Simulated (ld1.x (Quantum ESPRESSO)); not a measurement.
Results of a calculation; reference values are marked as such.
Hardness and transferability of assorted potentials

Generated with ld1.x 7.5 (TM, RRKJ, ultrasoft, PAW), atompaw 4.2 or ONCVPSP 4.0.1. The cutoff is in Ry: for ld1.x and atompaw files where the sum of valence levels is converged to 10 mRy in a Bessel basis, for ONCV files where the hardest occupied wave has 1 mHa per electron of residual kinetic energy. The error is the largest all-electron minus pseudo excitation energy over each file’s own four to seven test configurations (ionisations up to +4, promotions, holes and added fractions of an electron), all of which were solved. The labels leave out finer settings (local radius, basis sizes, second energies), which also bear on the numbers. Spin-polarised tests are not counted. The rows are a selection from randomly drawn settings: files with unsolved tests, undetermined cutoffs or missed reference levels are left out.

A true bound ghost makes a file unfit for plane-wave use even where its test errors are small: the radial tests pick states by their node count and pass the ghost by.

```tsv
element	potential	cutoff (Ry)	largest error (meV)	bound ghosts
Mn	PAW, PBEsol, scalar-relativistic, rc 2.35/1.50/1.15 (spd), local smoothed, core correction yes, reference 3p6 3d5 4s2 4p0	80	-254	s
Fe	TM, PBE, non-relativistic, rc 1.94/1.00/0.95 (spd), local smoothed, core correction yes, reference 3p6 3d7 4s1 4p0	200	-273	s
Sn	PAW, PBE, scalar-relativistic, rc 2.20/2.45 (sp), local smoothed, core correction yes, reference 5s1 5p3	6	-31	none
Es	TM semilocal, LDA (PZ), scalar-relativistic, rc 3.50/4.05/3.40/1.20 (spdf), local d, core correction yes, reference 5f11 6d0 7s2 7p0	180	-3621	none
```

Fill in the row for P: TM semilocal, PBEsol, scalar-relativistic, rc 1.55/1.35 (sp), local s, core correction no, reference 3s2 3p3.

cutoff 50 Ry, largest error +206 meV, bound ghosts: none.

Fill in the row for Mn: TM, PBEsol, scalar-relativistic, rc 2.15/2.75/1.45/2.70 (spdf), local s, core correction no, reference 3d5 4s0 4p0.

cutoff 110 Ry, largest error -391 meV, bound ghosts: none.

Time and hardware: 6 timed runs behind this took 0.86 to 3.6 s of wall time each (median 1.6 s), on one thread (processor not recorded).
